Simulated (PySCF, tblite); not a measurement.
C₆H₆O₂.
Numbering: `[CH3:1][c:2]1[cH:3][c:4](=[O:5])[cH:6][cH:7][o:8]1` (hydrogens: H9, H10, H11 on C1; H12 on C3; H13 on C6; H14 on C7)

Structure optimised with GFN2-xTB, isolated species.

Some entries are withheld. Bonds in one row agree within 0.01 Å.

```csv
coordinate,value
C1–C2,1.494 Å
C2–C3,1.345 Å
C3–C4,?
C4=O5,1.218 Å
C4–C6,1.465 Å
C6–C7,?
C7–O8,1.342 Å
C2–O8,?
"C1–H9, C1–H10, C1–H11",1.088 Å
C3–H12,1.078 Å
C6–H13,1.077 Å
C7–H14,1.081 Å
C1–C2–C3,125.1°
C1–C2–O8,?
C3–C2–O8,?
C2–C3–C4,122.1°
C3–C4–O5,123.9°
C3–C4–C6,?
O5–C4–C6,123.8°
C4–C6–C7,120.7°
C6–C7–O8,124.4°
C2–O8–C7,118.2°
```

Q: Fill in the missing values.

A: 
- C3–C4 = 1.460 Å, drawn aromatic (unsaturated ring CH carbon to ring carbonyl carbon); equal to the sum of covalent radii, 1.46 Å.
- C6–C7 = 1.339 Å, drawn aromatic (both ends unsaturated ring CH carbon); 0.12 Å below the sum of covalent radii, 1.46 Å.
- C2–O8 = 1.353 Å, drawn aromatic (unsaturated ring carbon to ring oxygen); 0.04 Å below the sum of covalent radii, 1.39 Å.
- C1–C2–O8 = 112.5°, at the unsaturated ring carbon; the outer atoms are 2.369 Å apart.
- C3–C2–O8 = 122.4°, at the unsaturated ring carbon, inside a 6-membered ring; the outer atoms are 2.365 Å apart.
- C3–C4–C6 = 112.3°, at the ring carbonyl carbon, inside a 6-membered ring; the outer atoms are 2.429 Å apart.

Radii are Cordero's, carbon taken as 0.76, 0.73 or 0.69 Å for four, three, and two or fewer neighbours.

Its GFN2-xTB frequencies are all real (lowest 71 cm⁻¹). 2 starts were optimised and ended at 0.00 and 0.24 kcal/mol (GFN2-xTB); the lowest of these is shown.

These are computed values.

One of the runs behind this, the PBE0/pcSseg-1 NMR shielding run (14 atoms in its input), took 15 s (wall time) on one thread (processor not recorded).
